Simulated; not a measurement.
Reaction (formal exchange of groups at the Si–O bond): `CO[SiH2]O[SiH](O)O` + `CBr` → `O[SiH](O)Br` + `CO[SiH2]OC`

Calculated with an electronic-structure code (gas phase, PBE0-D4/def2-TZVP geometries, no zero-point term in ΔE). CCSD(T)/CBS adds triple-zeta CCSD(T) − MP2 to the extrapolated MP2 energy (def2 sets, frozen cores). Functionals use def2-TZVPP. For Br outer-core shells are correlated without core-valence functions, which leaves a few kJ/mol of doubt a bond. Scalar relativity is left out up to krypton. Each species was taken in one conformer, which may not be the lowest.

```
         level  ΔE (kJ/mol)  difference from CCSD(T)/CBS
        PBE-D4         59.8                        -14.7
       PBE0-D4         64.2                        -10.3
       ωB97X-V         68.2                         -6.3
       ωB97M-V         70.1                         -4.4
        B2PLYP         73.3                         -1.2
           PBE         58.0                        -16.5
        r2SCAN         68.3                         -6.2
MP2/def2-TZVPP         77.1                          2.6
MP2/def2-QZVPP         76.1                          1.6
 MP2/CBS(def2)         74.3                         -0.2
   CCSD(T)/CBS         74.5                            0
```

Largest T1 diagnostic among the species: 0.012.

From PBE to PBE0 (25 % exact exchange), in def2-TZVPP and without D4, ΔE moves by +4.5 kJ/mol. In def2-TZVPP, CCSD(T) changes the Hartree–Fock value by +3.3 kJ/mol (the triples alone add −0.3 kJ/mol) and MP2 changes it by +3.0 kJ/mol.

CCSD(T)/CBS has its own doubt, a few kJ/mol and more with outer-core shells, so smaller differences from it don't rank the levels.

Wall times of runs on species here (5 to 15 atoms): PBE-D4/def2-TZVPP single point (4 runs), 1.7 to 13 s each on 2 to 4 threads, plus one NVIDIA H100 GPU for one of the runs; PBE0-D4/def2-TZVP vibrational analysis (3 runs), 26 s to 3.4 min each on 2 to 4 threads. They ran on AMD EPYC 7R13 or Intel Xeon Platinum 8259CL (where recorded). Some hosts and some GPUs were shared, and the program was a development build.
